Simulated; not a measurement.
Results of a calculation; reference values are marked as such.
Species: Lr I. Configuration: [Rn] 5f14 7s2 7p1 (the NIST ground configuration).

Code: a radial shooting solver on a logarithmic mesh with Libxc functionals. Model: non-relativistic Kohn-Sham, r2SCAN, spin-polarised, spherical densities, point nucleus; open shells are filled with parallel spins first (spin-orbit coupling, left out, can overturn this in heavy ions); meta-GGA in the generalised Kohn-Sham scheme; relativity is left out, which matters for an element this heavy.

Energy parts (eV):
| part | energy |
|---|---|
| total | -913307.81 |
| kinetic | 913143.73 |
| electron-nucleus | -2167351.49 |
| Hartree | 355197.83 |
| exchange-correlation | -14297.88 |

Orbitals (lengths in bohr, moments of r in powers of bohr; <r^-3> diverges for s and p1/2):
orbital  occ.  eigenvalue (eV)  <r^-3>
1s up       1        -127124.6       -
1s down     1        -127124.6       -
2s up       1        -22591.60       -
2s down     1        -22591.60       -
2p up       3        -21933.85   40030
2p down     3        -21933.85   40030
3s up       1        -5915.506       -
3s down     1        -5915.506       -
3p up       3        -5586.310    9302
3p down     3        -5586.308    9302
3d up       5        -4971.776    1711
3d down     5        -4971.775    1711
4s up       1        -1585.160       -
4s down     1        -1585.157       -
4p up       3        -1426.300    2548
4p down     3        -1426.297    2548
4d up       5        -1128.958   436.7
4d down     5        -1128.955   436.7
4f up       7        -713.4809   119.4
4f down     7        -713.4779   119.4
5s up       1        -353.6644       -
5s down     1        -353.6574       -
5p up       3        -287.4211   653.8
5p down     3        -287.4141   653.8
5d up       5        -169.1161   96.95
5d down     5        -169.1078   96.95
6s up       1         -49.6325       -
6s down     1         -49.6068       -
6p up       3         -31.1075   95.02
6p down     3         -31.0962   94.85
5f up       7         -26.8414   16.33
5f down     7         -26.8227   16.33
7s up       1          -5.3302       -
7s down     1          -4.7907       -
7p up       1          -2.5781   6.585
7p down     0          -1.8667   7.470

The highest occupied level is 7p up at -2.578 eV. The density falls to 0.001 e/bohr^3 at r = 5.70 bohr. Spin moment in Bohr magnetons: 1. Summed over all electrons, <r^2> = 114.9 bohr^2, which gives a Langevin (diamagnetic) susceptibility term of -91 x 10^-6 cm^3/mol. For comparison, the ionisation energy in NIST's Atomic Spectra Database is 4.96 eV (measured). In exact Kohn-Sham theory the highest level is minus the ionisation energy, but local and semilocal functionals leave it too shallow, through self-interaction and a potential that decays too fast; potentials with the right tail come closer. The spin density at the nucleus is -1.021 e/bohr^3 (1s -0.020, 2s 0.001, 3s 0.007, 4s 0.007, 5s 0.022, 6s 0.175, 7s -1.213). The electron density at the nucleus is 7.916e+05 e/bohr^3.

Time and hardware: the run behind this took 0.37 s (wall time) on one thread (processor not recorded).
